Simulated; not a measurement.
Values are calculated unless marked as measured or tabulated.
Species: Lu2+. Configuration: [Xe] 4f14 6s1. Level of theory: scalar-relativistic Kohn-Sham, exchange-only LDA, spin-polarised, spherical densities, finite nucleus; open shells are filled with parallel spins first (spin-orbit coupling, left out, can overturn this in heavy ions); Fermi nuclear charge, rms radius 5.37 fm (a radial shooting solver on a logarithmic mesh with Libxc functionals).

Unscreened Slater integrals over Kohn-Sham orbitals (hartree). They are taken over the spin-up orbitals.

\begin{tabular}{lr}
integral & value \\ \hline
F0(6s,6s) & 0.29321 \\
F0(6s,4f) & 0.38128 \\
G3(6s,4f) & 0.014466 \\
F0(6s,5p) & 0.36030 \\
G1(6s,5p) & 0.031886 \\
F0(6s,5s) & 0.36719 \\
G0(6s,5s) & 0.016746 \\
F0(4f,4f) & 1.2994 \\
F2(4f,4f) & 0.60746 \\
F4(4f,4f) & 0.37921 \\
F6(4f,4f) & 0.27229 \\
F0(4f,5p) & 0.78676 \\
F2(4f,5p) & 0.25971 \\
G2(4f,5p) & 0.13319 \\
G4(4f,5p) & 0.10239 \\
F0(4f,5s) & 0.89809 \\
G3(4f,5s) & 0.16124 \\
F0(5p,5p) & 0.65009 \\
F2(5p,5p) & 0.34851 \\
F0(5p,5s) & 0.70104 \\
G1(5p,5s) & 0.46384 \\
F0(5s,5s) & 0.76947 \\
\end{tabular}

Time and hardware: the run behind this took 0.29 s (wall time) on one thread of Intel Xeon Platinum 8375C. The host was shared with other jobs.
